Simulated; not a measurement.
Reactions of `[OH][Hf]([F])([F])[I]`.

Program: an electronic-structure code. Geometries: PBE0-D4/def2-TZVP. ΔE: electronic, gas phase. CCSD(T)/CBS adds triple-zeta CCSD(T) − MP2 to the extrapolated MP2 energy (def2 sets, frozen cores). This one scheme is used for every species. Functionals use def2-TZVPP. Elements past krypton have def2 core potentials. For Br, Ge, Hf, I, Se outer-core shells are correlated without core-valence functions, which leaves a few kJ/mol of doubt a bond. Scalar relativity is left out up to krypton. One conformer a species, not always the lowest.

```json
{"reaction": "`[OH][Hf]([F])([F])[I]` + H₂S → `[OH][Hf]([F])([F])[SH]` + HI", "CCSD/CBS(def2) (kJ/mol)": "62", "PBE0-D4 (kJ/mol)": "58", "MP2/CBS(def2) (kJ/mol)": "68", "CCSD(T)/CBS(def2) (kJ/mol)": "61"}
{"reaction": "`[OH][Hf]([F])([F])[I]` + HI → `[F][Hf]([F])([I])[I]` + H₂O", "CCSD/CBS(def2) (kJ/mol)": "-9", "PBE0-D4 (kJ/mol)": "-13", "MP2/CBS(def2) (kJ/mol)": "-24", "CCSD(T)/CBS(def2) (kJ/mol)": "-13"}
{"reaction": "`[OH][Hf]([F])([F])[I]` + `[SeH]C1CO1` → `[OH][Hf]([F])([F])[SeH]` + `IC1CO1`", "CCSD/CBS(def2) (kJ/mol)": "50", "PBE0-D4 (kJ/mol)": "50", "MP2/CBS(def2) (kJ/mol)": "50", "CCSD(T)/CBS(def2) (kJ/mol)": "48"}
{"reaction": "`[OH][Hf]([F])([F])[I]` + `C[SeH]` → `C[Se][Hf]([OH])([F])[F]` + HI", "CCSD/CBS(def2) (kJ/mol)": "59", "PBE0-D4 (kJ/mol)": "58", "MP2/CBS(def2) (kJ/mol)": "60", "CCSD(T)/CBS(def2) (kJ/mol)": "57"}
{"reaction": "`[OH][Hf]([F])([F])[I]` + HBr → `[OH][Hf]([F])([F])[Br]` + HI", "CCSD/CBS(def2) (kJ/mol)": "-12", "PBE0-D4 (kJ/mol)": "-11", "MP2/CBS(def2) (kJ/mol)": "-6", "CCSD(T)/CBS(def2) (kJ/mol)": "-11"}
{"reaction": "`[OH][Hf]([F])([F])[I]` + H₂Se → `[OH][Hf]([F])([F])[SeH]` + HI", "CCSD/CBS(def2) (kJ/mol)": "53", "PBE0-D4 (kJ/mol)": "52", "MP2/CBS(def2) (kJ/mol)": "57", "CCSD(T)/CBS(def2) (kJ/mol)": "52"}
{"reaction": "`[OH][Hf]([F])([F])[I]` + HCl → `[F][Hf]([F])([Cl])[I]` + H₂O", "CCSD/CBS(def2) (kJ/mol)": "-20", "PBE0-D4 (kJ/mol)": "-24", "MP2/CBS(def2) (kJ/mol)": "-25", "CCSD(T)/CBS(def2) (kJ/mol)": "-22"}
{"reaction": "`[OH][Hf]([F])([F])[I]` + `FC[SiH2]CCl` → `[F][Hf]([F])([F])[I]` + `OC[SiH2]CCl`", "CCSD/CBS(def2) (kJ/mol)": "-35", "PBE0-D4 (kJ/mol)": "-42", "MP2/CBS(def2) (kJ/mol)": "-38", "CCSD(T)/CBS(def2) (kJ/mol)": "-37"}
{"reaction": "`[OH][Hf]([F])([F])[I]` + H–F → `[F][Hf]([F])([F])[I]` + H₂O", "CCSD/CBS(def2) (kJ/mol)": "-36", "PBE0-D4 (kJ/mol)": "-40", "MP2/CBS(def2) (kJ/mol)": "-32", "CCSD(T)/CBS(def2) (kJ/mol)": "-36"}
{"reaction": "`[OH][Hf]([F])([F])[I]` + `[CH3][GeH]([SH])[Cl]` → `[OH][Hf]([F])([F])[SH]` + `[CH3][GeH]([Cl])[I]`", "CCSD/CBS(def2) (kJ/mol)": "24", "PBE0-D4 (kJ/mol)": "23", "MP2/CBS(def2) (kJ/mol)": "25", "CCSD(T)/CBS(def2) (kJ/mol)": "23"}
```

Largest T1 diagnostic: 0.016, for `[OH][Hf]([F])([F])[SH]`.

Wall-clock times of runs on species here (2 to 12 atoms): PBE0-D4/def2-TZVPP single point (22 runs), 0.15 to 17 s each on 2 to 4 threads, plus one NVIDIA H100 GPU for one of the runs; PBE0-D4/def2-TZVP relaxation (22 runs), 0.6 s to 3.5 min each on 2 to 4 threads, plus one NVIDIA H100 GPU for 2 of the runs; PBE0-D4/def2-TZVP vibrational analysis (21 runs), 0.8 s to 2.7 min each on 2 to 4 threads, plus one NVIDIA H100 GPU for one of the runs; CCSD(T)/def2-TZVPP single point (22 runs), 0.25 s to 5.4 min each on 2 to 4 threads, plus one NVIDIA H100 GPU for 2 of the runs. They ran on various AMD EPYC, Arm Neoverse and Intel Xeon processors (where recorded). Some hosts and some GPUs were shared, and the program was a development build.
